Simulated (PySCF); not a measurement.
**The second ionisation energy along group 16**

All values are computed (PySCF 2.14, energy differences of UHF-based or UKS calculations, no spin-orbit coupling). Values in eV. The last column holds reference values (NIST; (s) semi-empirical, (t) theoretical, else measured). Unmarked ones compare directly (S terms, centres of terms, or small fine structure); those marked * lie between the lowest fine-structure levels and include a spin-orbit shift.

| element | configurations | CCSD (valence) | CCSD(T) (valence) | LDA | PBE | MP2 (valence and next inner shell) | SCS-MP2 (valence and next inner shell) | reference |
| --- | --- | --- | --- | --- | --- | --- | --- | --- |
| O (def2-QZVPPD, non-relativistic) | [He] 2s2 2p3 → [He] 2s2 2p2 | 35.066 | 35.078 | 35.591 | 35.280 | 35.277 | 35.005 | 35.121 * |
| S (def2-QZVPPD, non-relativistic) | [Ne] 3s2 3p3 → [Ne] 3s2 3p2 | 23.307 | 23.354 | 23.405 | 23.314 | 23.402 | 23.209 | 23.338 * |
| Se (def2-QZVPPD, non-relativistic) | [Ar] 3d10 4s2 4p3 → [Ar] 3d10 4s2 4p2 | 21.329 | 21.365 | 21.467 | 21.302 | 21.527 | 21.330 | 21.196 ± 0.01 * |
| Te (def2-QZVPPD with the def2 core potential (28 electrons), ECP) | [Kr] 4d10 5s2 5p3 → [Kr] 4d10 5s2 5p2 | 18.798 | 18.831 | 18.931 | 18.750 | 19.022 | 18.836 | 18.6 ± 0.4 * |
| Po (def2-QZVPPD with the def2 core potential (60 electrons), ECP) | [Xe] 4f14 5d10 6s2 6p3 → [Xe] 4f14 5d10 6s2 6p2 | 17.860 | 17.884 | 18.034 | 17.826 | 18.097 | 17.907 | 19.3 ± 1.7 (s) * |

For Po a determinant mixes LS terms or the coupling is close to jj, so these rows are model values.

"Valence" correlates the outer s and p shells and, in groups 3 to 12 and the f block, the outer d or f shell, open or full, or the next shell where the ion has no valence electron left; the wider scheme adds the next inner shell.
